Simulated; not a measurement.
Values are calculated unless marked as measured or tabulated.
Exchange energies: the exact (Fock) value of the Kohn-Sham orbitals and density-functional approximations, in hartree. Species: Li2+ 1s1; S4+ [Ne] 3s2; Mg+ [Ne] 3s1. Level of theory: non-relativistic Kohn-Sham, LDA (Slater exchange, Perdew-Wang correlation), spin-polarised, spherical densities, point nucleus (a radial shooting solver on a logarithmic mesh with Libxc functionals). Every spin shell is full or empty, so the densities are truly spherical. Functionals are evaluated on that one density, not self-consistently.

| functional | Li2+ | S4+ | Mg+ |
|---|---|---|---|
| exact | -0.921401 | -23.4550 | -15.7784 |
| LDA | -0.79078 | -21.540 | -14.431 |
| B88 | -0.91433 | -23.468 | -15.803 |
| PBE | -0.90318 | -23.341 | -15.713 |
| revPBE | -0.91667 | -23.445 | -15.794 |
| OPTX | -0.91655 | -23.464 | -15.790 |
| WC | -0.88507 | -23.080 | -15.523 |
| SOGGA | -0.86179 | -22.617 | -15.201 |
| APBE | -0.91740 | -23.615 | -15.905 |
| MS2 | -0.92213 | -23.491 | -15.831 |
| TASK | -0.92194 | -22.730 | -15.348 |

Time and hardware: 3 timed runs behind this took 0.06 to 0.12 s of wall time each, on one thread (processor not recorded).
